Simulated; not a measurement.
`B/C=C/CO` + `C[CH2][ZnH]` → `B[CH](C)[ZnH]` + `C=CCO`  (formal exchange of groups at a B–C bond)

Isolated molecules relaxed with PBE0-D4/def2-TZVP; ΔE leaves out vibrations. CBS: MP2 limit from def2 TZ/QZ plus the TZ coupled-cluster correction, frozen cores. DFT in def2-TZVPP. B3LYP here is the variant with VWN-RPA as its local correlation; programs differ in this. Scalar relativity is left out up to krypton. One conformer a species, not always the lowest.

`B/C=C/CO`:

Z-matrix (Å, degrees):
```
C
O 1 1.412
C 1 1.491 2 112.3
H 1 1.098 2 111.9 3 -124.7
H 1 1.096 2 105.6 3 118.8
H 2 0.961 1 108.2 3 60.9
C 3 1.343 1 125.7 2 -134.7
H 3 1.090 1 114.9 2 45.2
B 7 1.530 3 120.9 1 -178.3
H 7 1.090 3 117.3 1 0.5
H 9 1.199 7 118.8 3 -3.7
H 9 1.197 7 121.9 3 176.3
```

`C[CH2][ZnH]`:

Cartesian coordinates in Å:
```
C 0.352 -0.762 -0.770
C 0.454 0.275 0.348
Zn -1.245 1.033 0.950
H -0.252 -1.625 -0.475
H 1.336 -1.148 -1.060
H -0.105 -0.348 -1.672
H 1.097 1.105 0.032
H 0.952 -0.163 1.221
H -2.589 1.633 1.426
```

`B[CH](C)[ZnH]`:

```xyz
11

B     1.443    0.011    0.165
C     0.071    0.553   -0.014
C    -1.097    0.296    0.914
Zn    0.067   -0.811   -1.562
H     2.333    0.374   -0.566
H     1.663   -0.881    0.944
H    -0.053    1.450   -0.633
H    -2.061    0.197    0.403
H    -1.206    1.134    1.610
H    -0.937   -0.602    1.514
H    -0.223   -1.721   -2.774
```

`C=CCO`:

Z-matrix (Å, degrees):
```
C
C 1 1.492
O 1 1.415 2 112.1
H 1 1.099 2 109.9 3 -124.6
H 1 1.094 2 110.3 3 117.1
C 2 1.326 1 124.1 3 122.6
H 2 1.088 1 115.7 3 -56.1
H 3 0.961 1 107.6 2 -55.7
H 6 1.086 2 121.2 1 0.9
H 6 1.084 2 121.9 1 -179.7
```

| level | ΔE (kJ/mol) | difference from CCSD(T)/CBS |
| --- | --- | --- |
| PBE-D4 | -35.1 | -0.9 |
| r2SCAN-D4 | -34.2 | 0.0 |
| PBE0-D4 | -34.0 | 0.2 |
| B3LYP-D4 | -26.7 | 7.5 |
| ωB97X-V | -27.2 | 7.0 |
| ωB97M-V | -32.4 | 1.8 |
| B2PLYP | -26.7 | 7.5 |
| PBE | -33.1 | 1.1 |
| r2SCAN | -33.9 | 0.3 |
| PBE0 | -32.4 | 1.8 |
| B3LYP | -23.3 | 10.9 |
| HF/def2-TZVPP | -11.7 | 22.5 |
| MP2/def2-TZVPP | -34.1 | 0.1 |
| SCS-MP2/def2-TZVPP | -30.0 | 4.2 |
| CCSD/def2-TZVPP | -31.5 | 2.7 |
| CCSD(T)/def2-TZVPP | -35.1 | -0.9 |
| HF/def2-QZVPP | -12.0 | 22.2 |
| MP2/def2-QZVPP | -33.7 | 0.5 |
| SCS-MP2/def2-QZVPP | -29.5 | 4.7 |
| HF/CBS(def2) | -12.1 | 22.1 |
| MP2/CBS(def2) | -33.2 | 1.0 |
| CCSD/CBS(def2) | -30.6 | 3.6 |
| CCSD(T)/CBS | -34.2 | 0 |

Largest T1 diagnostic among the species: 0.014.

The D4 term adds −3.3 kJ/mol with B3LYP and −1.7 kJ/mol with PBE0; it sums over pairs of atoms, weighted by their polarisabilities, and B3LYP, whose exchange is more repulsive, gets the larger term. In def2-TZVPP, CCSD(T) changes the Hartree–Fock value by −23.4 kJ/mol (the triples alone add −3.7 kJ/mol) and MP2 by −22.4 kJ/mol.

Wall-clock times of runs on species here (9 to 12 atoms): PBE-D4/def2-TZVPP single point (4 runs), 1.4 to 2.8 s each; B3LYP-D4/def2-TZVPP single point (4 runs), 2.1 to 6 s each; wB97X-V/def2-TZVPP single point (4 runs), 4.1 to 8.5 s each; wB97M-V/def2-TZVPP single point (4 runs), 6 to 13 s each; PBE0-D4/def2-TZVP relaxation (4 runs), 11 to 31 s each; CCSD(T)/def2-TZVPP single point (2 runs), 45 s to 1.9 min each. They ran on 4 threads of Arm Neoverse V1 or Arm Neoverse V2 (where recorded). Some hosts were shared, and the program was a development build.
